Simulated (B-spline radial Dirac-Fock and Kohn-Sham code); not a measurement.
## Fr⁷⁹⁺: scattering cross sections and density moments

System: the Fr⁷⁹⁺ ion in the configuration 1s2 2s2 2p4.

These are calculated numbers from a radial finite-basis atomic code; the model is Dirac-Fock densities.

| Quantity | Value |
| --- | --- |
| Sum of ⟨r⟩ | 0.3690 bohr |
| Sum of ⟨r²⟩ | 0.02405 bohr² |
| Sum of ⟨1/r⟩ | 376.20 per bohr |
| Langevin diamagnetic susceptibility | -0.0191 × 10⁻⁶ cm³/mol |
| Lamb shielding (α²/3)Σ⟨1/r⟩ | 6678 ppm |

Coherent scattering is the Thomson cross section weighted by f₀², without anomalous dispersion; incoherent scattering is Klein-Nishina weighted by S. The Lamb formula is the non-relativistic shielding expression. Electron correlation is left out. A dash stands where the photon energy is too low for the impulse approximation behind that column.

```tsv
hν (keV)	coherent (b)	incoherent (b)	incoherent per electron (b)
1	42.57	–	–
10	41.97	–	–
17.4793	40.77	–	–
20	40.24	–	–
30	37.61	–	–
200	6.537	2.100	0.262
500	1.522	1.976	0.247
1000	0.4323	1.579	0.197
```

Incoherent scattering overtakes coherent scattering between 200 and 500 keV.
